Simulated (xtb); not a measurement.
C8H8N2S, SMILES s1c(cnc1)-c1n(C)ccc1. All values are semi-empirical tight-binding results from xtb (GFN2-xTB unless named), good for trends rather than for accurate numbers. Geometry: GFN2-xTB. This is a generated structure with no PubChem entry under its InChIKey; it may be hypothetical. One conformer was computed; it need not be the lowest.

| Property | Result |
|---|---|
| orbital gap | 2.68 eV |
| zero-point energy | 89.5 kcal/mol |
| G − E(el) at 298.15 K (modified RRHO) | 67.4 kcal/mol |
| static polarisability (D4 model) | 121.3 bohr³ |
| solvation energy, GFN2-xTB/ALPB(water) | -3.7 kcal/mol |
| solvation energy, GFN2-xTB/ALPB(thf) | -9.5 kcal/mol |
